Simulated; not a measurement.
Problem. Bk I, configuration [Rn] 5f9 6d1 7s1 (not the ground configuration). Method: scalar-relativistic Kohn-Sham, BLYP, spin-polarised, spherical densities, finite nucleus; open shells are filled with parallel spins first (spin-orbit coupling, left out, can overturn this in heavy ions); Fermi nuclear charge, rms radius 5.82 fm (estimated from 0.836 A^(1/3) + 0.57 fm); computed with a radial shooting solver on a logarithmic mesh with Libxc functionals. Some entries of the table are withheld. Estimate them.

orbital  occ.  eigenvalue (hartree)  <r^2> (bohr^2)
1s up       1             -4853.402       0.0002247
1s down     1             -4853.402       0.0002247
2s up       1             -926.3902        0.003332
2s down     1             -926.3891        0.003332
2p up       3             -754.9098        0.003068
2p down     3             -754.9088        0.003068
3s up       1             -237.8098         0.02136
3s down     1             -237.7878         0.02136
3p up       3             -190.7848         0.02340
3p down     3             -190.7616         0.02340
3d up       5             -153.1609         0.01958
3d down     5             -153.1425         0.01958
4s up       1             -62.37972         0.09743
4s down     1             -62.36522         0.09744
4p up       3             -47.04586          0.1154
4p down     3             -47.03375          0.1153
4d up       5             -32.73248          0.1251
4d down     5             -32.71899          0.1250
4f up       7             -17.98506          0.1203
4f down     7             -17.96377          0.1202
5s up       1             -14.13938          0.4045
5s down     1             -14.07056          0.4031
5p up       3              -9.28171          0.5191
5p down     3              -9.19339          0.5171
5d up       5              -4.47458          0.7083
5d down     5              -4.37043          0.7060
6s up       1              -2.00584           1.969
6s down     1              -1.90896           1.995
6p up       3                   (1)           3.213
6p down     3                   (2)           3.298
7s up       1              -0.15031           17.80
5f up       7                   (3)           1.960
7s down     0              -0.11619           19.42
5f down     2                   (4)           2.240
6d up       1              -0.03695             (5)

Solution. 
(1) 6p up eigenvalue (hartree): -0.87648
(2) 6p down eigenvalue (hartree): -0.80207
(3) 5f up eigenvalue (hartree): -0.14547
(4) 5f down eigenvalue (hartree): -0.04470
(5) 6d up <r^2> (bohr^2): 19.37

Timing: the run behind this took 0.51 s (wall time) on one thread (processor not recorded).
